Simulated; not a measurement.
Problem. Es XLVI, 54 electrons, occupied as [Kr] 4d10 4f8 (the NIST ground configuration). All-electron calculation, non-relativistic Kohn-Sham, PBE, spin-polarised, spherical densities, point nucleus; open shells are filled with parallel spins first (spin-orbit coupling, left out, can overturn this in heavy ions); relativity is left out, which matters for an element this heavy. Program: a radial shooting solver on a logarithmic mesh with Libxc functionals. Some entries of the table are withheld. Estimate them.

orbital  occ.  eigenvalue (eV)  <r> (bohr)  <r^2> (bohr^2)
1s down     1        -118852.1     0.01527       0.0003113
1s up       1        -118852.1     0.01527       0.0003113
2s up       1        -22447.64     0.06370        0.004751
2s down     1        -22446.70     0.06370        0.004750
2p up       3        -21830.92     0.05367        0.003481
2p down     3        -21830.38     0.05366        0.003480
3s up       1        -7129.677      0.1569         0.02801
3s down     1        -7115.874      0.1568         0.02796
3p up       3        -6826.582      0.1485         0.02543
3p down     3        -6814.144      0.1483         0.02539
3d up       5        -6262.307      0.1282         0.01908
3d down     5        -6253.534      0.1281         0.01904
4s up       1        -3050.701      0.3182          0.1136
4s down     1        -3039.223      0.3187          0.1139
4p up       3        -2907.292      0.3146          0.1118
4p down     3        -2895.600      0.3151          0.1121
4d up       5        -2643.079      0.3040          0.1056
4d down     5        -2630.508      0.3048          0.1061
4f up       7        -2289.158      0.2783         0.08812
4f down     1        -2273.614      0.2791         0.08872
5s up       0              (1)      0.5582          0.3470
5s down     0              (2)      0.5593          0.3483
5p up       0        -1615.648         (3)          0.3527
5p down     0        -1610.994         (4)          0.3541

Solution. 
(1) 5s up eigenvalue (eV): -1684.158
(2) 5s down eigenvalue (eV): -1679.518
(3) 5p up <r> (bohr): 0.5618
(4) 5p down <r> (bohr): 0.5629

The run behind this took 0.23 s of wall time on one thread (processor not recorded).
